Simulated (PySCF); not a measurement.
Someone meant to run HF/6-31G, IEF-PCM(water) (PySCF) on CH₇BO₂Si (SMILES C[SiH2]B(O)O), singlet, at the geometry of the source list.

The PySCF input:
```python
from pyscf import gto, scf, solvent

mol = gto.M(
    atom='''
Si    0.384600    0.000500   -0.842800
C     1.837500   -0.252200    0.370300
B    -1.328500    0.298300    0.099600
O    -1.618600    1.550000    0.512000
O    -2.273000   -0.653400    0.372700
H     0.353800   -1.218700   -1.689100
H     0.785800    1.082400   -1.757400
H     2.024100    0.654800    0.938700
H     2.751800   -0.506300   -0.154800
H     1.635100   -1.046600    1.082700
H    -2.465000    1.642800    0.957100
H    -2.087600   -1.551700    0.110900
''',
    basis='6-31g',
    charge=0,
    spin=0,
    verbose=4,
)

mf = scf.RHF(mol)
mf = mf.PCM()
mf.with_solvent.method = 'IEFPCM-SMD'
mf.with_solvent.eps = 78.3553
mf.kernel()
```

The log (banner, timings and long lists left out):

```
[INPUT] 11 H     -2.465000000000   1.642800000000   0.957100000000 AA   -4.658174897053   3.104442077435   1.808656873821 Bohr   0.0
[INPUT] 12 H     -2.087600000000  -1.551700000000   0.110900000000 AA   -3.944992257642  -2.932288027488   0.209570627214 Bohr   0.0

nuclear repulsion = 214.2174494309
number of shells = 41
number of NR pGTOs = 162
number of NR cGTOs = 63
basis = 6-31g
ecp = {}

******** <class 'pyscf.solvent._attach_solvent.PCMRHF'> ********
method = PCMRHF
initial guess = minao
damping factor = 0
level_shift factor = 0
DIIS = <class 'pyscf.scf.diis.CDIIS'>
diis_start_cycle = 1
diis_space = 8
diis_damp = 0
SCF conv_tol = 1e-09
SCF conv_tol_grad = None
SCF max_cycles = 50
direct_scf = True
direct_scf_tol = 1e-13
******** <class 'pyscf.solvent.pcm.PCM'> (In testing) ********

WARN: PCM is an experimental feature. It is still in testing.
Features and APIs may be changed in the future.

lebedev_order = 29 (302 grids per sphere)
eps = 78.3553
frozen = False
Set gradient conv threshold to 3.16228e-05
Initial guess from minao.
Traceback (most recent call last):
  File "input.py", line 28, in <module>
  File "<string>", line 2, in kernel
  File "site-packages/pyscf/scf/hf.py", line 2099, in scf
  File "site-packages/pyscf/scf/hf.py", line 132, in kernel
  File "site-packages/pyscf/solvent/_attach_solvent.py", line 88, in get_veff
  File "site-packages/pyscf/solvent/ddcosmo.py", line 764, in kernel
  File "site-packages/pyscf/solvent/pcm.py", line 470, in _get_vind
  File "site-packages/pyscf/solvent/pcm.py", line 445, in build
RuntimeError: Unknown implicit solvent model: IEFPCM-SMD
```

Question: Why isn't this the intended calculation, and what should change?

Answer: The model's name is misspelt. The program stops before any SCF cycle: `RuntimeError: Unknown implicit solvent model: IEFPCM-SMD`. Mend: 'IEF-PCM'.
```diff
 mf = mf.PCM()
-mf.with_solvent.method = 'IEFPCM-SMD'
+mf.with_solvent.method = 'IEF-PCM'
 mf.with_solvent.eps = 78.3553
```
The mended run converges to -505.25311 Eh.
